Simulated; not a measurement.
Two isomers of C4H7FSi: A = `C[SiH2]C1=C(F)C1`, B = `CC(F)C1=C[SiH2]1`.

Gas-phase electronic energies from the program, PBE0-D4/def2-TZVP geometries. CCSD(T)/CBS is the MP2 limit (def2-TZVPP, def2-QZVPP) plus CCSD(T) − MP2 in def2-TZVPP, frozen cores. Functionals use def2-TZVPP. B3LYP here is the variant with VWN-RPA as its local correlation; programs differ in this. Each species was taken in one conformer, which may not be the lowest.

A:

Z-matrix (Å, degrees):
```
C
Si 1 1.866
H 1 1.092 2 110.7
H 1 1.092 2 110.6 3 120.0
H 1 1.092 2 110.7 3 -120.0
C 2 1.835 1 110.8 3 60.0
H 2 1.488 1 111.1 3 -179.9
H 2 1.488 1 111.1 3 -60.1
C 6 1.287 2 157.2 1 -0.0
C 6 1.580 2 143.3 1 180.0
F 9 1.309 6 146.6 2 -0.0
H 10 1.091 6 118.3 2 -72.5
H 10 1.091 6 118.3 2 72.5
```

B:

Z-matrix (Å, degrees):
```
C
C 1 1.512
H 1 1.091 2 110.2
H 1 1.092 2 109.9 3 120.0
H 1 1.091 2 110.2 3 -120.4
F 2 1.389 1 108.8 3 57.7
C 2 1.479 1 112.8 3 179.8
H 2 1.097 1 110.3 3 -58.4
C 7 1.333 2 137.6 1 54.0
Si 7 1.810 2 154.2 1 -125.8
H 9 1.084 7 135.8 2 0.4
H 10 1.482 7 121.6 2 -75.9
H 10 1.482 7 121.2 2 75.5
```

Problem. Which is lower in electronic energy at CCSD(T)/CBS, and by how much? (Estimate.)

Solution. The calculation gave: B, by 11.0 kcal/mol.

Problem. Give E(B) − E(A) in kcal/mol with PBE0-D4, CCSD(T)/def2-TZVPP, r2SCAN-D4, B2PLYP, MP2/def2-TZVPP, B3LYP, B3LYP-D4. (An estimate is asked.)

Solution. The program gave: PBE0-D4 -9.0, CCSD(T)/def2-TZVPP -10.4, r2SCAN-D4 -9.2, B2PLYP -9.3, MP2/def2-TZVPP -9.4, B3LYP -8.5, B3LYP-D4 -9.1. None reverses the order clearly.

Largest T1 diagnostic: 0.012.

From PBE to PBE0 (25 % exact exchange), in def2-TZVPP and without D4, E(B) − E(A) moves by −1.4 kcal/mol. In def2-TZVPP, CCSD(T) changes the Hartree–Fock value by +0.9 kcal/mol (the triples alone add +0.2 kcal/mol) and MP2 changes it by +1.8 kcal/mol.

Wall times of runs on species here (13 atoms): PBE0-D4/def2-TZVPP single point (2 runs), 3.2 to 4 s each; r2SCAN-D4/def2-TZVPP single point (2 runs), 4 to 6.5 s each; B3LYP-D4/def2-TZVPP single point (2 runs), 6 to 6.5 s each; MP2/def2-QZVPP single point (2 runs), 37 s each; PBE0-D4/def2-TZVP vibrational analysis, 4 min; CCSD(T)/def2-TZVPP single point (2 runs), 8.1 to 17 min each. They ran on 4 threads of Arm Neoverse V2 or Intel Xeon Platinum 8488C. The hosts were shared with other jobs. The program was a development build.
